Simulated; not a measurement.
A set of 12 reactions (ligand exchange), with CCSD(T)/CBS values in kJ/mol:

```
                                                     reaction      ΔE
`[SiH3][O][SnH3]` + `O[AsH2]` → `O[AsH][SiH3]` + `[OH][SnH3]`    83.2
                            `O=CBCl` + CH₃OH → `COBC=O` + HCl   -63.0
     `[TeH][SiH]1CO1` + `N[SiH3]` → `[SiH3]N[SiH]1CO1` + H₂Te   -14.3
   `O=C=[N][Al]([F])[Cl]` + H–F → `O=C=[N][Al]([F])[F]` + HCl   -19.3
              `C[O][InH][O]C` + HBr → `C[O][InH][Br]` + CH₃OH  -117.7
        `O=CB(F)[SiH3]` + `OC(O)O` → `OC(O)O[SiH3]` + `O=CBF`  -106.8
                `CB([SiH3])CCl` + H₂S → `CB([SiH3])S` + `CCl`   -90.1
            `Cl[SiH](Cl)[GeH3]` + NH₃ → `N[SiH](Cl)Cl` + GeH₄   -51.5
                           `[SiH]S` + CH₃OH → `CO[SiH]` + H₂S   -16.2
                            `NB(O)CF` + H–F → `NB(O)F` + `CF`  -128.3
                `CO[SiH](Cl)I` + CH₃OH → `CO[SiH](I)OC` + HCl   -19.8
                   `N[SiH](O)BO` + HCl → `N[SiH](O)Cl` + `BO`  -147.7
```

Program: an electronic-structure code. Geometries: PBE0-D4/def2-TZVP. ΔE: electronic, gas phase. CCSD(T)/CBS is the MP2 limit (def2-TZVPP, def2-QZVPP) plus CCSD(T) − MP2 in def2-TZVPP, frozen cores. This one scheme is used for every species. DFT in def2-TZVPP. B3LYP here is the variant with VWN-RPA as its local correlation; programs differ in this. Elements past krypton have def2 core potentials. For As, Br, Ge, I, In, Sn, Te outer-core shells are correlated without core-valence functions, which leaves a few kJ/mol of doubt a bond. Scalar relativity is left out up to krypton. One conformer a species, not always the lowest. Close contacts that the SMILES don't draw, and that count in the energies: Cl···B 2.32 Å in `CB([SiH3])CCl`.

Question: Give the mean, mean absolute and largest difference (level minus CCSD(T)/CBS, kJ/mol) for: PBE-D4, B3LYP-D4, ωB97X-V, ωB97M-V, B2PLYP, PBE, r2SCAN, PBE0, B3LYP, HF/def2-TZVPP, CCSD(T)/def2-TZVPP, MP2/def2-QZVPP, SCS-MP2/def2-QZVPP, MP2/CBS(def2). (Best estimate.)

Answer: The calculation gave: 
```csv
level,mean,mean absolute,largest
PBE-D4,5.4,9.8,-23.8
B3LYP-D4,-2.0,2.4,-6.8
ωB97X-V,-1.4,2.4,-5.2
ωB97M-V,-2.3,2.8,-6.3
B2PLYP,-3.2,3.6,-10.0
PBE,4.9,9.9,-23.6
r2SCAN,-0.5,4.2,-9.4
PBE0,2.3,7.9,15.9
B3LYP,-2.9,3.8,-12.6
HF/def2-TZVPP,-10.6,14.9,-31.1
CCSD(T)/def2-TZVPP,-1.3,3.1,-7.1
MP2/def2-QZVPP,-1.4,3.2,-9.9
SCS-MP2/def2-QZVPP,-2.9,4.8,-11.9
MP2/CBS(def2),-0.6,4.0,-10.9
```

The largest T1 diagnostic in the set is 0.017, for `C[O][InH][O]C` (customary mark 0.02).

CCSD(T)/CBS is a level of theory with its own doubt, and the functionals carry their triple-zeta basis error, so these figures describe this set and don't rank the functionals.

Wall times of runs on species here (2 to 13 atoms): PBE-D4/def2-TZVPP single point (40 runs), 0.2 to 5.5 s each on 2 to 4 threads, plus one NVIDIA H100 GPU for one of the runs; B97M-V/def2-TZVPP single point (33 runs), 0.45 to 20 s each on 2 to 4 threads; CCSD(T)/def2-TZVPP single point (40 runs), 0.25 s to 8 min each on 2 to 4 threads, plus one NVIDIA H100 GPU for 3 of the runs; PBE0-D4/def2-TZVP vibrational analysis (33 runs), 1.2 s to 4.9 min each on 2 to 4 threads. They ran on various AMD EPYC, Arm Neoverse and Intel Xeon processors (where recorded). Some hosts and some GPUs were shared with other jobs. The program was a development build.
